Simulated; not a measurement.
Species: Rf IV. Configuration: [Rn] 5f14 7p1 (not the ground configuration). Method: Dirac Kohn-Sham, PBEsol, spin-unpolarised, spherical densities, point nucleus; open shells fill j = l - 1/2 first; computed with a radial shooting solver on a logarithmic mesh with Libxc functionals.

X-ray form factor f0, the Fourier transform of the density (f0(0) = 101):

sin(theta)/lambda (1/angstrom),f0 (electrons)
0.05,100.035
0.1,97.395
0.15,93.632
0.2,89.248
0.25,84.580
0.3,79.865
0.4,70.964
0.5,63.357
0.6,57.119
0.8,47.743
1,41.015
1.25,34.724
1.5,29.716
2,21.919

Cost: the calculation behind this took 0.23 s on one thread (processor not recorded).
